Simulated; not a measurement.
The numbers below are computed, except where a source is named.
The lawrencium ion Lr3+, configuration [Rn] 5f14. Level of theory: Dirac Kohn-Sham, PBE, spin-unpolarised, spherical densities, finite nucleus; Fermi nuclear charge, rms radius 5.95 fm (estimated from 0.836 A^(1/3) + 0.57 fm) (a radial shooting solver on a logarithmic mesh with Libxc functionals).

Normalised radial functions P(r) = r R(r) (large component), r in bohr:

r           5f7/2    7s1/2
0.002299   0.0000   0.0559
0.003141   0.0000   0.0601
0.004291   0.0000   0.0606
0.005862   0.0000   0.0548
0.008009   0.0001   0.0398
0.01094    0.0003   0.0133
0.01495    0.0011  -0.0237
0.02042    0.0032  -0.0634
0.0279     0.0091  -0.0878
0.03781    0.0240  -0.0730
0.05165    0.0599  -0.0045
0.07057    0.1354   0.0888
0.0964     0.2680   0.1200
0.1317     0.4440   0.0151
0.1799     0.5749  -0.1435
0.2458     0.4967  -0.1258
0.3358     0.0933   0.1143
0.4588    -0.5179   0.2313
0.6218    -0.9829  -0.0237
0.8494    -1.0681  -0.3437
1.16      -0.8317  -0.2520
1.585     -0.5058   0.2213
2.166     -0.2431   0.6431
2.959     -0.0881   0.6759
4.042     -0.0212   0.3837
5.522     -0.0028   0.1125
7.544     -0.0002   0.0149

5f7/2: eigenvalue -36.012 eV, 1 radial node at r = 0.353 bohr, <r> = 1.00 bohr, 90 % of the charge inside 1.59 bohr. 7s1/2 (empty): eigenvalue -25.459 eV, 6 radial nodes at r = 0.0123, 0.0525, 0.135, 0.294, 0.610, 1.39 bohr, <r> = 2.82 bohr, 90 % of the charge inside 3.99 bohr.

Cost: the calculation behind this needed 0.21 s (wall time) on one thread (processor not recorded).
